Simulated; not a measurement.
Harmonic frequencies (cm⁻¹) at PBE0-D4/def2-TZVP from the program: 57, 70, 87, 101, 229, 301, 463, 604, 723, 742, 768, 914, 950, 956, 966, 1048, 1085, 1141, 1176, 1261, 1321, 1413, 1470, 1528, 2239, 2246, 2257, 2623, 3053, 3126.

Each molecule was computed in one conformer, which needn't be the lowest.

(1) Which molecule is it?
A. `CBS[SiH2]C`
B. `B[CH](B)[AlH2]`
C. `FCOBO[SiH3]`
D. `COB(F)O[SiH3]`

Results:

(1) C.

Wall-clock times of runs on species here: PBE0-D4/def2-TZVP vibrational analysis (4 runs), 2.3 to 4.5 min each. They ran on 2 to 4 threads of Arm Neoverse V1 (where recorded). Some shared hosts; development build.
